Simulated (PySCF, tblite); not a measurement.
Isomers of C5H10N2SSi, one GFN2-xTB conformer each. Single-point energies are computed at PBE0/pcSseg-1 (PySCF, gas phase, no added dispersion term), electronic only.

**Question.** Rank them by PBE0/pcSseg-1 energy, lowest first (kJ/mol).
A. `n1sc([Si](C)(C)C)cn1`
B. `[CH3:1][S:2][C@@H:3]1[CH2:4][CH2:5][Si@@:6]1([NH2:7])[C:8]#[N:9]` with C1–S2–C3–C4 -75°, C5–Si6–N7–H 171° and -50°
C. `[N:1]#[C:2][CH2:3][C:4]1([NH:5][SiH2:6][SH:7])[CH2:8][CH2:9]1` with C2–C3–C4–N5 62°, C3–C4–N5–Si6 140°, C4–N5–Si6–S7 -179°, N5–Si6–S7–H 52°
D. `C[Si](C)(C)c1nncs1`
E. `[CH3:1][CH2:2][c:3]1[cH:4][c:5]([S:6][SiH3:7])[n:8][nH:9]1` with C1–C2–C3–C4 -89°, C4–C5–S6–Si7 -178°
F. `[H]/[N:5]=[C:4](\[CH2:3][C:2]#[N:1])[CH2:6][CH2:7][S:8][SiH3:9]` with C2–C3–C4–N5 117°, C3–C4–C6–C7 -102°, C4–C6–C7–S8 65°, C6–C7–S8–Si9 -175°

**Answer.** B (0.0), D (0.7), A (21.1), E (22.5), C (34.1), F (94.6).

As drawn, the lowest has a four-membered ring and an Si–C bond, which the highest lacks; the highest has a C=N bond, which the lowest lacks. Neighbours about 10 kJ/mol apart or less (CS[C@@H]1CC[Si@@]1(N)C#N and C[Si](C)(C)c1nncs1; C[Si](C)(C)c1cnns1 and CCc1cc(S[SiH3])n[nH]1) can change places with a better method, another conformer or zero-point energy. GFN2-xTB itself gives, in the same order: 276.7, 194.8, 211.5, 0.0, 89.2, 172.8. GFN2-xTB puts CCc1cc(S[SiH3])n[nH]1 lowest instead; measured from each level's own lowest isomer, the values differ by up to 276.7 kJ/mol (CS[C@@H]1CC[Si@@]1(N)C#N: 276.7 against 0.0).

**Question.** Which frontier levels, dipoles and rotational constants go with these structures?

**Answer.** 
```
                  SMILES  HOMO (eV, PBE0/pcSseg-1)  LUMO (eV)  dipole (D)       A, B, C (MHz)
CS[C@@H]1CC[Si@@]1(N)C#N                     -6.48      -0.53        3.75  1851, 692.8, 672.5
      C[Si](C)(C)c1nncs1                     -7.49      -1.26        3.12  1966, 823.1, 716.7
      C[Si](C)(C)c1cnns1                     -7.39      -1.58        4.51  2011, 801.4, 706.8
   CCc1cc(S[SiH3])n[nH]1                     -6.24       0.30        4.30  3434, 578.8, 522.6
     N#CCC1(N[SiH2]S)CC1                     -7.24       0.17        4.31  1694, 677.8, 525.1
 [H]/N=C(\CC#N)CCS[SiH3]                     -7.18      -0.68        4.06  2336, 533.5, 491.3
```

**Question.** What happens when harmonic zero-point energies from GFN2-xTB frequencies are added?

**Answer.** 
```
                  SMILES  ZPE (kJ/mol)  electronic (kJ/mol)  with ZPE (kJ/mol)
CS[C@@H]1CC[Si@@]1(N)C#N         377.6                  0.0                1.5
      C[Si](C)(C)c1nncs1         375.4                  0.7                0.0
      C[Si](C)(C)c1cnns1         376.1                 21.1               21.1
   CCc1cc(S[SiH3])n[nH]1         371.5                 22.5               17.9
     N#CCC1(N[SiH2]S)CC1         363.6                 34.1               21.6
 [H]/N=C(\CC#N)CCS[SiH3]         362.9                 94.6               81.4
```

The zero-point energies span 14.7 kJ/mol. C[Si](C)(C)c1nncs1 becomes the lowest.

**Question.** As an exercise, what shares would exp(−E/RT) give at 500 K from these electronic energies alone (no entropy, no degeneracies)?

**Answer.** RT = 4.157 kJ/mol: CS[C@@H]1CC[Si@@]1(N)C#N 53.8 %, C[Si](C)(C)c1nncs1 45.6 %, C[Si](C)(C)c1cnns1 0.3 %, CCc1cc(S[SiH3])n[nH]1 0.2 %, N#CCC1(N[SiH2]S)CC1 under 0.1 %, [H]/N=C(\CC#N)CCS[SiH3] under 0.1 %.

Wall times with 19 atoms in the input, where recorded: PBE0/pcSseg-1 NMR shielding in PySCF (6 runs), 37 s to 1.8 min each. They ran on one thread of various Arm Neoverse and Intel Xeon processors (where recorded). Each time covers all that its run computed. Some hosts were shared with other jobs, which can slow a run.
